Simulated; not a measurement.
C₄H₁₂Br₂Ga₂⁺, that is (Me2Ga-mu-Br)2 with one electron fewer. The state is a doublet with charge 1. Geometry r2SCAN-D4/def2-SVP, that of the neutral singlet; atoms count from 1.

```xyz
20

Ga    0.422    0.533   -1.619
C     1.717    1.997   -1.578
C    -0.506   -0.470   -3.017
Br   -1.396    1.208    0.034
Ga   -0.428   -0.540    1.615
C     0.518    0.482    2.987
C    -1.723   -2.003    1.611
Br    1.370   -1.238   -0.051
H     2.637    1.714   -2.113
H     1.298    2.895   -2.058
H     1.978    2.245   -0.539
H     0.218   -0.981   -3.671
H    -1.117    0.206   -3.636
H    -1.167   -1.226   -2.569
H     1.141   -0.185    3.604
H    -0.197    0.999    3.646
H     1.170    1.235    2.520
H    -1.989   -2.274    0.579
H    -1.303   -2.891    2.110
H    -2.641   -1.707    2.143
```

**Question.** Estimate the Mulliken populations from the PBE0/def2-TZVP orbitals of the program.

**Answer.** 
```csv
atom,charge (e),spin (α − β)
Ga1,0.45,0.02
C2,-0.45,0.16
C3,-0.45,0.15
Br4,-0.17,0.16
Ga5,0.45,0.02
C6,-0.45,0.16
C7,-0.45,0.15
Br8,-0.17,0.16
H9,0.19,0.00
H10,0.19,0.00
H11,0.17,0.00
H12,0.19,0.00
H13,0.19,0.00
H14,0.17,0.00
H15,0.19,0.00
H16,0.19,0.00
H17,0.17,0.00
H18,0.17,0.00
H19,0.19,0.00
H20,0.19,0.00
```
Mulliken values and Mayer orders depend strongly on the basis.

**Question.** Where does the spin sit?

**Answer.** Summed by element: Ga 0.03, C 0.62, Br 0.33, H 0.02, of 1 unpaired in all. Largest on single atoms: Br4 0.16, Br8 0.16, C6 0.16.

**Question.** And the Mayer bond orders between bonded heavy atoms (over 0.3)?

**Answer.** Ga1–C2 0.94 (1.95 Å); Ga1–C3 0.94 (1.95 Å); Ga1–Br4 0.55 (2.55 Å); Ga1–Br8 0.55 (2.55 Å); Br4–Ga5 0.55 (2.55 Å); Ga5–C6 0.94 (1.95 Å); Ga5–C7 0.94 (1.95 Å); Ga5–Br8 0.55 (2.55 Å).
